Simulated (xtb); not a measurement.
CdCl$_{2}$ (SMILES [Cl][Cd][Cl]), singlet, from a rough starting geometry (GFN2-xTB relaxes it to a bent shape, on which the values below rest, while the real gas-phase molecule is linear and so has no permanent dipole moment).

xtb was given this input:
```
$ xtb mol.xyz --gfn 2 --opt vtight --json

# file mol.xyz
3

Cd     0.03128739     0.02189385    -0.08208023
Cl     1.61674601     0.37553805    -1.54616861
Cl    -1.60292434    -0.37949446     1.51918530
```

**Question.** What HOMO-LUMO gap does GFN2-xTB in xtb give?

**Answer.** 3.06 eV

**Question.** Give the dipole moment at the level GFN2-xTB.

**Answer.** 3.50 D

**Question.** What total energy at the end of the optimisation does GFN2-xTB give?

**Answer.** -9.7555 Eh
